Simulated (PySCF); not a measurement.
## [Sm(MeCN)]2+ at several levels of theory

Computed with PySCF 2.14.0 (density fitting, no spin-orbit coupling) at the geometry relaxed with PBE0:

```xyz
7
[Sm(MeCN)]2+ (singlet in the valence; each metal's 4f electrons, 6 of them, lie in its core potential, out of spins and levels)
Sm    0.0000    0.0000   -0.6316
N     0.0000    0.0000    1.8304
C     0.0000    0.0000    2.9936
C    -0.0001    0.0000    4.4286
H    -1.0390    0.0000    4.7987
H     0.5194   -0.8997    4.7987
H     0.5194    0.8997    4.7987
```

```csv
level,basis,state,HOMO (eV),gap (eV),charge on Sm1 (e),population of f-type functions on Sm1 (polarisation alone where 4f lies in the core),dipole about the centre of mass (D),largest force component (eV/Å)
PBE0,"Sm lcecp-0-SVP with ECP52, N def2-SVP, C def2-SVP, H def2-SVP",singlet,–,–,1.72,0.01,1.98,0.00
TPSS,the same,singlet,–,–,1.70,0.01,2.12,1.18
PBE0,"Sm lcecp-0-TZVP with ECP52, N def2-TZVP, C def2-TZVP, H def2-TZVP",singlet,–,–,1.81,0.01,2.12,0.93
```

In the lcecp rows the 4f levels are missing from HOMO and gap, and the state counts the valence alone.

Charges are Mulliken's, which hang on the basis. The relaxation used the grid (50, 194), these runs (75, 302) or, all-electron (x2c bases, spin-free X2C Hamiltonian), (99, 590).

Problem. What does M06-L with Sm lcecp-0-SVP with ECP52, N def2-SVP, C def2-SVP, H def2-SVP give here?

Solution. state singlet, charge on Sm1 (e) 1.74, population of f-type functions on Sm1 (polarisation alone where 4f lies in the core) 0.01, dipole about the centre of mass (D) 1.93, largest force component (eV/Å) 0.84. Time: 6 s on 2 threads of Intel(R) Xeon(R) Platinum 8488C (Sapphire Rapids), with other jobs on the host, from an already converged density.

An lcecp potential fixes the number of 4f electrons, so in runs with it no electron can move into or out of that shell.
